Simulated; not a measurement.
Md, 101 electrons, occupied as [Rn] 5f13 7s2 (the NIST ground configuration).

Calculated with a radial shooting solver on a logarithmic mesh with Libxc functionals: scalar-relativistic Kohn-Sham, BLYP, spin-polarised, spherical densities, point nucleus; open shells are filled with parallel spins first (spin-orbit coupling, left out, can overturn this in heavy ions).

Energy parts (hartree):
part                       energy
total                 -35655.4476
kinetic                44097.3561
electron-nucleus      -92276.4140
Hartree                13086.4979
exchange-correlation    -562.8876

Orbitals (lengths in bohr, moments of r in powers of bohr; <r^-3> diverges for s and p1/2; r(max) is where P^2 peaks):
orbital,occ.,eigenvalue (hartree),<r^-3>,<r>,r(max),<r^2>
1s down,1,-5391.275,-,0.01176,0.006740,0.0001975
1s up,1,-5391.275,-,0.01176,0.006740,0.0001975
2s up,1,-1045.985,-,0.04938,0.04142,0.002916
2s down,1,-1045.985,-,0.04938,0.04142,0.002916
2p up,3,-834.0943,71590,0.04751,0.03660,0.002774
2p down,3,-834.0941,71590,0.04751,0.03660,0.002774
3s up,1,-271.5892,-,0.1278,0.1182,0.01875
3s down,1,-271.5838,-,0.1278,0.1182,0.01875
3p up,3,-214.0905,18030,0.1346,0.1237,0.02105
3p down,3,-214.0847,18030,0.1346,0.1237,0.02105
3d up,5,-171.8351,1817,0.1231,0.1016,0.01770
3d down,5,-171.8305,1817,0.1231,0.1016,0.01770
4s up,1,-72.71755,-,0.2743,0.2622,0.08492
4s down,1,-72.71405,-,0.2743,0.2622,0.08492
4p up,3,-54.04665,4978,0.3003,0.2855,0.1024
4p down,3,-54.04378,4978,0.3003,0.2855,0.1023
4d up,5,-37.94670,465.5,0.3102,0.2879,0.1106
4d down,5,-37.94347,465.4,0.3102,0.2879,0.1106
4f up,7,-21.76788,107.7,0.2995,0.2458,0.1041
4f down,7,-21.76271,107.7,0.2995,0.2458,0.1041
5s up,1,-16.73676,-,0.5551,0.5323,0.3444
5s down,1,-16.72089,-,0.5549,0.5322,0.3442
5p up,3,-10.73847,1297,0.6320,0.5982,0.4484
5p down,3,-10.71836,1299,0.6318,0.5980,0.4481
5d up,5,-5.20128,102.0,0.7294,0.6660,0.6042
5d down,5,-5.17849,102.1,0.7292,0.6658,0.6040
6s up,1,-2.28050,-,1.226,1.115,1.681
6s down,1,-2.26193,-,1.227,1.116,1.686
6p up,3,-0.92678,185.0,1.588,1.373,2.857
6p down,3,-0.91449,183.3,1.593,1.375,2.877
5f up,7,-0.19892,12.22,1.089,0.8042,1.491
5f down,6,-0.17809,12.15,1.097,0.8042,1.520
7s up,1,-0.14834,-,3.786,3.118,16.41
7s down,1,-0.14706,-,3.801,3.131,16.54

The highest occupied level is 7s down at -4.002 eV. Summed over all electrons, <r^2> = 86.21 bohr^2, which gives a Langevin (diamagnetic) susceptibility term of -68.3 x 10^-6 cm^3/mol.

The calculation behind this took 0.45 s of wall time on one thread of Arm Neoverse V1. The host was shared with other jobs.
